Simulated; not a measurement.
Rf, 104 electrons, occupied as [Rn] 5f14 6d2 7s1 7d1 (not the ground configuration). All-electron calculation, non-relativistic Kohn-Sham, LDA (Slater exchange, Perdew-Wang correlation), spin-unpolarised, spherical densities, point nucleus; relativity is left out, which matters for an element this heavy. Program: a radial shooting solver on a logarithmic mesh with Libxc functionals.

Radial electron density D(r) = 4 pi r^2 rho(r):

```
   r/bohr * D(r) (the largest magnitude, 196, reaches the edge; | marks zero)
 0.001473 |    *
 0.001771 |     *
 0.002129 |       *
 0.002559 |          *
 0.003076 |             *
 0.003697 |                 *
 0.004444 |                      *
 0.005342 |                          *
 0.006472 |                               *
  0.00778 |                                  *
 0.009352 |                                    *
  0.01124 |                                     *
  0.01351 |                                    *
  0.01624 |                                   *
  0.01952 |                                   *
  0.02347 |                                     *
  0.02821 |                                          *
  0.03418 |                                                 *
  0.04108 |                                                      *
  0.04938 |                                                      *
  0.05936 |                                                  *
  0.07135 |                                                *
  0.08576 |                                                  *
   0.1031 |                                                      *
   0.1239 |                                                     *
   0.1489 |                                             *
   0.1805 |                                       *
   0.2169 |                                        *
   0.2607 |                                          *
   0.3134 |                                  *
   0.3767 |                     *
   0.4528 |               *
   0.5443 |                *
   0.6543 |                *
   0.7865 |            *
   0.9529 |       *
    1.145 |    *
    1.377 |   *
    1.655 | *
    1.989 |*
    2.391 |*
    2.874 *
    3.455 *
    4.153 *
    5.032 *
    6.048 *
     7.27 *
    8.739 *
     10.5 *
    12.63 *
    15.18 *
    18.24 *
    21.93 *
    26.57 *
```

D(r) has 5 maxima, at r = 0.0110, 0.0449, 0.111, 0.251, 0.599 bohr, and minima at 0.0183, 0.0725, 0.189, 0.471 bohr, inside which lie 1.89, 11.40, 31.59, 62.01 electrons.

The run behind this took 0.16 s (wall time) on one thread (processor not recorded).
